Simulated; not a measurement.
Problem. The mean radii <r> (bohr) of the occupied orbitals of an atom or ion are listed with their occupations. Method: Dirac Kohn-Sham, PBE, spin-unpolarised, spherical densities, finite nucleus; Fermi nuclear charge, rms radius of each element as measured or else 0.836 A^(1/3) + 0.57 fm; computed with a radial shooting solver on a logarithmic mesh with Libxc functionals.

orbital  occ.      <r>
1s1/2       2  0.01529
2s1/2       2  0.06359
2p1/2       2  0.05196
2p3/2       4  0.06126
3s1/2       2   0.1653
3p1/2       2   0.1559
3p3/2       4   0.1728
3d3/2       4   0.1498
3d5/2       6   0.1548
4s1/2       2   0.3632
4p1/2       2   0.3632
4p3/2       4   0.3983
4d3/2       4   0.4000
4d5/2       6   0.4110
4f5/2       6   0.4149
4f7/2       8   0.4207
5s1/2       2   0.7895
5p1/2       2   0.8346
5p3/2       4   0.9199
5d3/2       4    1.096
5d5/2       6    1.131
6s1/2       2    1.857
6p1/2       2    2.116

Name the element and its charge. Open shells, if any, fill j = l - 1/2 first.

Solution. Z = 85, astatine, charge +3: At3+ in [Hg] 6p2. The 1s radius gives Z: for a bare nucleus <r> = (2 gamma + 1)/(2Z) with gamma = sqrt(1 - (Z/c)^2), 0.01511 bohr for Z = 85, and screening makes it slightly larger (0.01529 here). The occupations add up to 82, and the charge is Z minus that.

Run time: the run behind this took 0.13 s of wall time on one thread (processor not recorded).
